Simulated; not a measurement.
Task: The rutherfordium ion Rf4+, [Rn] 5f14. All-electron calculation, non-relativistic Kohn-Sham, exchange-only PBE, spin-polarised, spherical densities, point nucleus. Program: a radial shooting solver on a logarithmic mesh with Libxc functionals. Every spin shell is full or empty, so the densities are truly spherical. Functionals are evaluated on that one density, not self-consistently. Rank these orbital-free kinetic functionals by their error against the exact value of the orbitals, and give that value: Thomas-Fermi, von Weizsacker, TF + vW, TF + vW/9, TF + vW/5, LC94, APBEK, Perdew 92, Thakkar, Pearson, LKT, DePristo-Kress, Ernzerhof.

Result: Exact: 34332.4 hartree. From best to worst, with 100 (|E| - |E exact|)/|E exact| (equal figures are ties): LC94 +0.04, APBEK +0.06, DePristo-Kress -0.19, Ernzerhof -0.45, Perdew 92 -0.62, TF + vW/9 -0.63, Pearson -0.75, Thakkar -0.84, TF + vW/5 +2.25, Thomas-Fermi -4.23, LKT +14.43, TF + vW +28.17, von Weizsacker -67.60.

Run time: the run behind this took 0.47 s (wall time) on one thread (processor not recorded).
